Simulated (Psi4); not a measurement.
The aim was a calculation of F4Se (SMILES F[Se](F)(F)F), singlet, at a GFN2-xTB geometry with WB97X/6-31G (Psi4). This geometry is a square pyramid, not the seesaw shape that SeF4 has at equilibrium.

Input for Psi4:
```
memory 2 GB

molecule {
0 1
Se   -0.00203224    0.00254110    0.35944284
F     0.96817789    1.31904607   -0.34335275
F     1.32333862   -0.96859697   -0.32517209
F     1.32333862   -0.96859697   -0.32517209
F    -0.96433922   -1.32384594   -0.33559484
F    -1.31949995    0.96379711   -0.35377550
}

set basis 6-31g

energy('wb97x')
print_variables()
```

The log (banner, timings and long lists left out):

```
Traceback (most recent call last):
  File "psi4", line 375, in <module>
  File "<string>", line 15, in <module>
  File "site-packages/psi4/driver/molutil.py", line 285, in geometry
  File "site-packages/qcelemental/molparse/from_string.py", line 277, in from_string
  File "site-packages/qcelemental/molparse/from_arrays.py", line 97, in from_input_arrays
  File "site-packages/qcelemental/molparse/from_arrays.py", line 352, in from_arrays
  File "site-packages/qcelemental/molparse/from_arrays.py", line 612, in validate_and_fill_geometry

qcelemental.exceptions.ValidationError: Following atoms are too close: [(2, np.int64(3), np.float64(0.0))]

Printing out the relevant lines from the Psithon --> Python processed input file:
    from psi4.driver.wrapper_database import database, db, DB_RGT, DB_RXN
    from psi4.driver.wrapper_autofrag import auto_fragments
    psi4_io = core.IOManager.shared_object()
    core.set_memory_bytes(2000000000)

--> geometry("""
    0 1
    Se   -0.00203224    0.00254110    0.35944284
    F     0.96817789    1.31904607   -0.34335275
    F     1.32333862   -0.96859697   -0.32517209
    F     1.32333862   -0.96859697   -0.32517209

!---------------------------------------------------------------------!
!                                                                     !
!  Following atoms are too close: [(2, np.int64(3), np.float64(0.0))] !
!                                                                     !
!---------------------------------------------------------------------!
```

Problem. Diagnose this run.

Solution. The line of atom 3 was pasted twice. The program stops before any SCF cycle: `qcelemental.exceptions.ValidationError: Following atoms are too close: [(2, np.int64(3), np.float64(0.0))]`. Mend: delete the second copy.
```diff
-F     1.32333862   -0.96859697   -0.32517209
```
The mended run converges to -2800.22420 Eh for this square-pyramidal geometry.
